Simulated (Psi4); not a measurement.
HCl3Si, singlet, geometry from GFN2-xTB.

Here is a job for Psi4.
```
memory 2 GB

molecule mol {
0 1
  Si    0.028634   -0.016278    0.491067
  Cl   -1.241581   -1.436795   -0.148817
  Cl   -0.640098    1.792321   -0.076853
  Cl    1.851449   -0.338342   -0.292763
  H     0.113031   -0.064254    1.938435
}

set basis 3-21g
set reference rks

energy('tpss')
print_variables()
```

**Question.** What does this run give for the dipole moment, total energy, nuclear repulsion energy?

**Answer.** 
| Item | Value |
|---|---|
| dipole moment | 1.54 D |
| total energy | -1662.6694 Eh |
| nuclear repulsion energy | 342.2102 Eh |
